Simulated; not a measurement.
Values are calculated unless marked as measured or tabulated.
All-electron atom: Bk2+ in [Rn] 5f9 (the NIST ground configuration). Level of theory: non-relativistic Kohn-Sham, TASK exchange with Perdew-Wang LDA correlation, spin-polarised, spherical densities, point nucleus; open shells are filled with parallel spins first (spin-orbit coupling, left out, can overturn this in heavy ions); meta-GGA in the generalised Kohn-Sham scheme; relativity is left out, which matters for an element this heavy (a radial shooting solver on a logarithmic mesh with Libxc functionals).

X-ray form factor f0, the Fourier transform of the density (f0(0) = 95):

sin(theta)/lambda (1/angstrom),f0 (electrons)
0.05,93.985
0.1,91.148
0.15,87.016
0.2,82.226
0.25,77.320
0.3,72.648
0.4,64.499
0.5,57.817
0.6,52.196
0.8,43.309
1,36.847
1.25,30.734
1.5,25.656
2,18.085

Run time: the run behind this took 0.26 s on one thread (processor not recorded).
